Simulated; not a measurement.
Question: Charge is removed step by step from the 5d (averaged over the sub-levels emptied) level of the osmium ion Os2+, starting from [Xe] 4f14 5d6. Method: Dirac Kohn-Sham, PBE, spin-unpolarised, spherical densities, point nucleus; open shells are shared between the two j in proportion to 2j + 1; computed with a radial shooting solver on a logarithmic mesh with Libxc functionals. At the starting occupation the eigenvalue is -22.921 eV. Estimate the energy to remove one whole electron from this level, the eigenvalue at the end, and how far E(n) bends from a straight line.

Answer: Delta-SCF 28.839 eV; final eigenvalue -34.962 eV; the deviation from the straight line is -1.506 eV at 0.5 electron removed, the largest on the grid computed. Slater's transition state (half an electron removed) gives 28.788 eV. Integrating minus the eigenvalue over the occupation (Janak's theorem) gives 28.839 eV. The mean slope of the eigenvalue, de/dn, is 12.0 eV per electron. Ionisation energy of Os2+ in the NIST Atomic Spectra Database: 25 eV (theoretical).

Beside tabulated values, note that spin-unpolarised runs miss the spin-polarisation part of the exchange energy of open shells.

Cost: 11 timed runs behind this took 0.14 s of wall time each, on one thread (processor not recorded).
